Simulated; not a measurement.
A geometry relaxed with r2SCAN-D4/def2-TZVP, charge 0, multiplicity 1:

```xyz
4

Ga     0.0000     0.0000    -0.0005
H      1.5557    -0.1309    -0.0283
H     -0.8913    -1.2820     0.0148
H     -0.6644     1.4130     0.0140
```

Write the SMILES and the bond lengths and angles.

`[GaH3]`
Bonded distances (Å): Ga1–H2 1.561, Ga1–H3 1.561, Ga1–H4 1.561. Angles (°): H2–Ga1–H3 120.0, H2–Ga1–H4 120.0, H3–Ga1–H4 120.0.
